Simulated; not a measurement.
Correlation energies from several functionals, in hartree. Species: Th4+ [Rn]; Sr [Kr] 5s2. All-electron calculation, non-relativistic Kohn-Sham, PBE, spin-polarised, spherical densities, point nucleus. Program: a radial shooting solver on a logarithmic mesh with Libxc functionals. Every spin shell is full or empty, so the densities are truly spherical. Functionals are evaluated on that one density, not self-consistently.

functional     Th4+       Sr
PW92        -9.2452  -3.4411
VWN5        -9.2817  -3.4562
PZ          -9.2568  -3.4395
Chachiyo    -9.1502  -3.3924
LYP         -4.7584  -1.8350
PW91        -5.8543  -2.0057
TPSS        -5.4523  -1.8531
revTPSS     -5.4942  -1.8827
SCAN        -5.4774  -1.8560
Tao-Mo      -5.3392  -1.7687

Run times: of two timed runs behind this, the shorter needed 0.21 s of wall time and the longer 0.3 s, on one thread (processor not recorded).
